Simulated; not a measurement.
A nudged elastic band was laid between two geometries of C2H5LiSi (9 atoms, charge 0, multiplicity 1).

Computed with RKS PBE-D4/def2-SVP.

```json
{
 "movable images": "7",
 "climbing image": "yes",
 "spring": "5.0 eV/Å²",
 "optimiser": "quadratic models (default)",
 "start path": "IDPP",
 "force threshold": "0.05 eV/Å",
 "iteration limit": "60",
 "end points": "relaxed"
}
```

First end point:

```xyz
9
Properties=species:S:1:pos:R:3
Li -1.233 -1.412 -1.266
C -0.117 -0.073 -0.391
C 0.736 1.149 -0.562
Si -0.530 -0.972 1.030
H 0.154 1.964 -1.051
H 1.191 1.582 0.358
H 1.572 0.941 -1.270
H -1.445 -2.139 0.618
H -0.328 -1.040 2.533
```

Last end point:

```xyz
9
Properties=species:S:1:pos:R:3
Li -0.400 -1.928 -1.119
C 0.087 -0.201 -0.357
C 0.846 1.081 -0.539
Si -0.898 -0.745 0.960
H 0.788 1.827 0.286
H 1.927 0.871 -0.710
H 0.514 1.599 -1.468
H -1.435 -2.147 0.620
H -1.429 -0.357 2.327
```

Task: What changes between the two ends?

Result: No bond is made or broken. The dihedral Si4–C2–C3–H5 goes from -123 to 0°. The two ends are copies of one structure, up to a mirror image or an exchange of like atoms.

Task: Give the energies along the band, and the barrier.

Result: The run converged. The highest image is number 4 of 0 to 8, 0.031 eV above the ends, which have the same energy within 2 meV. A vibrational analysis at the climbing image gives one clearly imaginary mode, 126i cm⁻¹: a first-order saddle point.

```
image  path coordinate (Å)  energy (eV)  dihedral Si4–C2–C3–H5 (°)
    0                 0.00        0.000                       -123
    1                 0.40        0.003                       -107
    2                 0.80        0.013                        -91
    3                 1.21        0.025                        -75
    4                 1.61        0.031                        -60
    5                 2.01        0.025                        -44
    6                 2.41        0.014                        -29
    7                 2.81        0.004                        -15
    8                 3.20        0.000                          0
```

Task: What is the geometry of the highest image?

Result: 
```xyz
9
Properties=species:S:1:pos:R:3
Li -0.674 -1.792 -1.208
C 0.024 -0.167 -0.386
C 0.826 1.088 -0.586
Si -0.786 -0.796 1.008
H 0.235 2.010 -0.380
H 1.709 1.144 0.089
H 1.215 1.190 -1.623
H -1.447 -2.130 0.613
H -1.101 -0.548 2.473
```

Task: What are the harmonic wavenumbers there?

Result: 126i, 243, 244, 275, 312, 465, 589, 612, 752, 945, 994, 1022, 1228, 1313, 1400, 1414, 1962, 2061, 2923, 2991, 2992 cm⁻¹.

Run time: 93 s on 1 CPU thread of a shared host.
